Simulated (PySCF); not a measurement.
# Solvent effects on NMR parameters

Molfile (atoms numbered from 1):
```
C8H18N2
     RDKit          3D

 28 28  0  0  0  0  0  0  0  0999 V2000
    2.6176    1.2270    0.4765 C   0  0  0  0  0  0  0  0  0  0  0  0
    2.2766   -0.2400    0.2740 C   0  0  0  0  0  0  0  0  0  0  0  0
    1.0306   -0.4681   -0.5790 C   0  0  1  0  0  0  0  0  0  0  0  0
    0.7847   -1.9462   -0.8721 C   0  0  0  0  0  0  0  0  0  0  0  0
   -0.1107    0.2227    0.0079 N   0  0  0  0  0  0  0  0  0  0  0  0
   -0.5278   -0.1974    1.3456 C   0  0  0  0  0  0  0  0  0  0  0  0
   -2.0488   -0.1156    1.3126 C   0  0  0  0  0  0  0  0  0  0  0  0
   -2.3136   -0.4306   -0.1580 C   0  0  0  0  0  0  0  0  0  0  0  0
   -1.2349    0.2390   -0.8681 N   0  0  0  0  0  0  0  0  0  0  0  0
   -1.5470    1.6004   -1.2513 C   0  0  0  0  0  0  0  0  0  0  0  0
    3.5135    1.3517    1.1035 H   0  0  0  0  0  0  0  0  0  0  0  0
    2.8129    1.7219   -0.4887 H   0  0  0  0  0  0  0  0  0  0  0  0
    1.7816    1.7625    0.9489 H   0  0  0  0  0  0  0  0  0  0  0  0
    3.1185   -0.7609   -0.2122 H   0  0  0  0  0  0  0  0  0  0  0  0
    2.1471   -0.7386    1.2512 H   0  0  0  0  0  0  0  0  0  0  0  0
    1.2011    0.0352   -1.5474 H   0  0  0  0  0  0  0  0  0  0  0  0
   -0.1065   -2.0545   -1.5075 H   0  0  0  0  0  0  0  0  0  0  0  0
    0.6346   -2.5323    0.0488 H   0  0  0  0  0  0  0  0  0  0  0  0
    1.6413   -2.3868   -1.4055 H   0  0  0  0  0  0  0  0  0  0  0  0
   -0.2149   -1.2361    1.5669 H   0  0  0  0  0  0  0  0  0  0  0  0
   -0.0857    0.4465    2.1242 H   0  0  0  0  0  0  0  0  0  0  0  0
   -2.5289   -0.8166    2.0103 H   0  0  0  0  0  0  0  0  0  0  0  0
   -2.3958    0.8994    1.5621 H   0  0  0  0  0  0  0  0  0  0  0  0
   -3.2916   -0.0859   -0.5230 H   0  0  0  0  0  0  0  0  0  0  0  0
   -2.2576   -1.5203   -0.3293 H   0  0  0  0  0  0  0  0  0  0  0  0
   -1.8385    2.2532   -0.4022 H   0  0  0  0  0  0  0  0  0  0  0  0
   -2.3629    1.5943   -1.9907 H   0  0  0  0  0  0  0  0  0  0  0  0
   -0.6636    2.0479   -1.7278 H   0  0  0  0  0  0  0  0  0  0  0  0
  1  2  1  0
  2  3  1  0
  3  4  1  0
  3  5  1  0
  5  6  1  0
  6  7  1  0
  7  8  1  0
  8  9  1  0
  9 10  1  0
  9  5  1  0
  1 11  1  0
  1 12  1  0
  1 13  1  0
  2 14  1  0
  2 15  1  0
  3 16  1  6
  4 17  1  0
  4 18  1  0
  4 19  1  0
  6 20  1  0
  6 21  1  0
  7 22  1  0
  7 23  1  0
  8 24  1  0
  8 25  1  0
 10 26  1  0
 10 27  1  0
 10 28  1  0
M  END
```

GIAO PBE0/pcSseg-1 in PySCF 2.14 on one PBE0-D3(BJ)/def2-SVP conformer, non-relativistic, equivalent nuclei averaged. Solvents enter as an IEF-PCM continuum (acetone with ε = 20.5, water with ε = 78.4) around the gas-phase geometry. Shifts are referred to TMS computed in the same medium.

Gas phase, δ in ppm: C3 59.8, C8 54.8, C10 46.1, C6 43.1, C2 30.9, C7 26.5, C1 13.5, C4 12.1, H16 2.84, H21 2.72, H25 2.65, H24 2.48, H20 2.37, H26/H27/H28 2.28. Dipole moment 1.04 D.

**Question.** How does each δ change in the continuum?

**Answer.** 
```tsv
atoms	environment	Δδ, acetone	Δδ, water
C3	sp3 CH bonded to N	+1.1	+1.2
C8	sp3 CH2 bonded to N	+0.3	+0.4
C10	methyl carbon bonded to N	+0.6	+0.7
C6	sp3 CH2 bonded to N	+0.7	+0.7
C2	sp3 CH2	+0.1	+0.1
C7	sp3 CH2 in a ring	+0.8	+0.9
C1	methyl carbon	+0.3	+0.4
C4	methyl carbon	+0.5	+0.5
H16	hydrogen on an sp3 CH bonded to N	-0.07	-0.09
H21	hydrogen on an sp3 CH2 bonded to N	+0.01	+0.01
H25	hydrogen on an sp3 CH2 bonded to N	0.00	0.00
H24	hydrogen on an sp3 CH2 bonded to N	+0.13	+0.14
H20	hydrogen on an sp3 CH2 bonded to N	+0.08	+0.09
H26/H27/H28	hydrogen on a methyl carbon bonded to N	+0.02	+0.02
```

Changes are relative to the gas phase. The dipole moment becomes 1.46 D in acetone, 1.50 D in water.

**Question.** Which of the listed nuclei move most (in ppm), and what does the model miss? (N and O are left out, as their reference compounds move with the solvent too.)

**Answer.** C3 (sp3 CH bonded to N, +1.2 ppm) in water. A continuum only polarises the solute; specific hydrogen bonds, the anisotropy of aromatic solvents and changes of geometry or conformer are outside it.

Time and hardware: 3 timed runs behind this (PBE0/pcSseg-1 NMR shielding; inputs of 28 atoms) took 1.8 to 1.9 min of wall time each, on one thread of Arm Neoverse N1. The hosts were shared, so the times are rough.
